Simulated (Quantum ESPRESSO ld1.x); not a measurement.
All-electron atom: At in [Hg] 6p5.

Method: Dirac Kohn-Sham, LDA (Slater exchange, VWN5 correlation), spin-unpolarised, spherical densities, point nucleus; open shells fill j = l - 1/2 first; computed with ld1.x of Quantum ESPRESSO 7.5.

Energy parts (eV):
total: -623567
kinetic: 736322
electron-nucleus: -1587264
Hartree: 238358
exchange-correlation: -10983

Orbitals (lengths in bohr, moments of r in powers of bohr; <r^-3> diverges for s and p1/2; r(max) is where P^2 peaks):
orbital  occ.  eigenvalue (eV)       <r^4>  r(max)  <r^-3>  small-component weight
1s1/2       2         -95684.5   2.955e-07  0.0093       -                1.06e-01
2s1/2       2         -17330.9  0.00004169   0.054       -                2.46e-02
2p1/2       2         -16668.4  0.00002436   0.040       -                2.47e-02
2p3/2       4         -14070.4  0.00004105   0.048   26550                2.15e-02
3s1/2       2         -4227.10    0.001498   0.153       -                8.34e-03
3p1/2       2         -3926.96    0.001289   0.143       -                8.29e-03
3p3/2       4         -3341.38    0.001889   0.158    6362                7.35e-03
3d3/2       4         -2852.22    0.001223   0.124    1123                7.24e-03
3d5/2       6         -2729.03    0.001369   0.128   901.1                7.00e-03
4s1/2       2         -994.310     0.03204   0.344       -                2.92e-03
4p1/2       2         -862.765     0.03339   0.341       -                2.83e-03
4p3/2       4         -716.265     0.04794   0.373    1600                2.46e-03
4d3/2       4         -502.934     0.05351   0.364   259.1                2.26e-03
4d5/2       6         -475.621     0.05944   0.373   202.9                2.17e-03
4f5/2       6         -197.297     0.07893   0.325   46.55                1.81e-03
4f7/2       8         -190.799     0.08339   0.331   43.95                1.78e-03
5s1/2       2         -185.654      0.6915   0.736       -                8.42e-04
5p1/2       2         -138.525      0.8955   0.766       -                7.52e-04
5p3/2       4         -108.440       1.337   0.843   324.9                6.33e-04
5d3/2       4         -41.5758       3.172   0.951   38.21                4.42e-04
5d5/2       6         -37.6415       3.660   0.982   29.23                4.16e-04
6s1/2       2         -19.3384       28.34    1.72       -                1.51e-04
6p1/2       2          -8.9392       69.03    1.97       -                1.00e-04
6p3/2       3          -5.9428       131.4    2.26   29.92                7.27e-05

The highest occupied level is 6p3/2 at -5.943 eV. Summed over all electrons, <r^2> = 76.07 bohr^2, which gives a Langevin (diamagnetic) susceptibility term of -60.3 x 10^-6 cm^3/mol.

Timing: the calculation behind this took 1.1 s of wall time on one thread (processor not recorded).
